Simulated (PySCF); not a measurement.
Several structures and their simulated spectra, in scrambled order.

A. `C=C[Si@@H](N=C)N([SiH3])[SiH3]`
B. `C(C)/C(=C/C(=O)Cl)OC`
C. SMILES C(#C)C(=O)OC1CCC1

Spectrum 1. 1H NMR (400 MHz, computed): δ 5.23 (s, 1H), 3.94 (s, 3H), 2.27 (q, 2H), 1.18 (t, 3H). 13C{1H} NMR (computed): δ 183.0 (C), 166.8 (C), 104.3 (CH), 55.0 (CH3), 26.3 (CH2), 11.1 (CH3).

Spectrum 2. 1H NMR (400 MHz, computed): δ 6.09 (m, 1H), 2.46 (m, 2H), 2.37 (m, 2H), 2.23 (s, 1H), 1.86 (m, 1H), 1.68 (m, 1H). 13C{1H} NMR (computed): δ 157.2 (C), 82.3 (CH), 79.9 (C), 65.7 (CH), 31.4 (CH2), 12.6 (CH2).

Spectrum 3. 1H NMR (400 MHz, computed): δ 8.83 (m, 1H), 8.79 (m, 1H), 6.73 (m, 1H), 6.54 (m, 1H), 6.48 (m, 1H), 5.54 (d, 1H), 4.73 (s, 6H). 13C{1H} NMR (computed): δ 172.8 (CH2), 147.1 (CH2), 138.0 (CH).

Theoretical values (PySCF): geometry: GFN2-xTB, shieldings: GIAO PBE0/pcSseg-1. One conformer, isolated molecule, one averaged value for each set of equivalent atoms, no relativistic terms.

δ = σ(ref) − σ, references computed at the same level: 1H, 13C against TMS. Where no couplings were computed, multiplicities follow the n + 1 count of equivalent neighbours, and m marks all less simple cases (inequivalent or close neighbours, rings, F or P nearby). Shifts are as computed. Against solution values, carbons near 30 ppm lie about +3 ppm off and those near 130 ppm about +5 ppm; carbons on Cl a further +6 ppm. Of 1211 compounds with measured shifts, 218 miss one by over three times the rms of a fit or turn the order of signals round; such compounds aren't used in these exercises. Carbons bonded to Cl come out too deshielded.

Q: Which spectrum belongs to which compound?

A: 1–B, 2–C, 3–A.

- Spectrum 1 (B): 6 13C signals; δC 183.0 is an alkene carbon bearing oxygen; δC 104.3 is a β carbon of an enol-ether or enamine type C=C.
- Spectrum 2 (C): 6 13C signals; δC 157.2 is an ester carbonyl carbon; δC 82.3 is a terminal alkyne carbon.
- Spectrum 3 (A): 3 13C signals; δC 147.1 is a terminal =CH2 carbon; δC 138.0 is an alkene CH.

Cost: 3 timed runs behind this (PBE0/pcSseg-1 NMR shielding; inputs of 17 to 20 atoms) needed 51 s to 2.4 min of wall time each, on one thread of Intel Xeon Platinum 8488C (where recorded). Some hosts were shared with other jobs, which can slow a run.
